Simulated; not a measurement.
The gradient vanishes at this geometry of Zn(OH)2.

```xyz
5

Zn     0.0000     0.0000     0.0000
O      1.7809     0.0000    -0.0461
H      2.1755     0.0000     0.8417
O     -1.7809     0.0000     0.0461
H     -2.1755     0.0000    -0.8417
```
Charge 0, spin multiplicity 1.

Problem. A frequency calculation with PBE/def2-TZVP, restricted as run follows. What does it show?

Solution. First-order saddle, 172i cm⁻¹. Modes (cm⁻¹): 172i, 162, 172, 582, 721, 778, 818, 3731, 3732. The lowest imaginary mode moves mainly H3, H5. Stepping along it and relaxing lowers the energy by 0.53 kcal/mol: the bonds are kept, in a shape that is bent, 174° (that point against this one: another conformation or arrangement), and the point group is then C2 (minimum).
